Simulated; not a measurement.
All-electron atom: the francium ion Fr49+ in [Kr] 4d2 (the NIST ground configuration).

All-electron calculation, scalar-relativistic Kohn-Sham, BLYP, spin-polarised, spherical densities, finite nucleus; open shells are filled with parallel spins first (spin-orbit coupling, left out, can overturn this in heavy ions); Fermi nuclear charge, rms radius 5.6951 fm. Program: a radial shooting solver on a logarithmic mesh with Libxc functionals.

Energy parts (hartree):
| part | energy |
|---|---|
| total | -22535.6398 |
| kinetic | 26174.2377 |
| electron-nucleus | -52868.7511 |
| Hartree | 4486.4653 |
| exchange-correlation | -327.5917 |

Orbitals (lengths in bohr, moments of r in powers of bohr):
| orbital | occ. | eigenvalue (hartree) | <1/r> |
|---|---|---|---|
| 1s up | 1 | -3815.687 | 111.3 |
| 1s down | 1 | -3815.685 | 111.3 |
| 2s up | 1 | -773.4895 | 26.22 |
| 2s down | 1 | -773.3818 | 26.23 |
| 2p up | 3 | -668.4696 | 22.52 |
| 2p down | 3 | -668.3787 | 22.52 |
| 3s up | 1 | -257.1179 | 9.826 |
| 3s down | 1 | -257.0612 | 9.828 |
| 3p up | 3 | -227.3185 | 8.775 |
| 3p down | 3 | -227.2552 | 8.777 |
| 3d up | 5 | -200.0085 | 8.190 |
| 3d down | 5 | -199.9160 | 8.190 |
| 4s up | 1 | -119.2501 | 4.717 |
| 4s down | 1 | -118.9594 | 4.717 |
| 4p up | 3 | -108.2681 | 4.311 |
| 4p down | 3 | -107.9807 | 4.310 |
| 4d up | 2 | -97.44677 | 4.028 |
| 4d down | 0 | -97.15950 | 4.028 |

The highest occupied level is 4d up at -2651.7 eV. The spin density at the nucleus is -55.68 e/bohr^3 (1s -4.83, 2s -43.86, 3s -7.08, 4s 0.09). Summed over all electrons, <r^2> = 1.747 bohr^2, which gives a Langevin (diamagnetic) susceptibility term of -1.38 x 10^-6 cm^3/mol. The electron density at the nucleus is 4.464e+06 e/bohr^3 (large components only). Spin moment in Bohr magnetons: 2.

Run time: the run behind this needed 0.2 s (wall time) on one thread (processor not recorded).
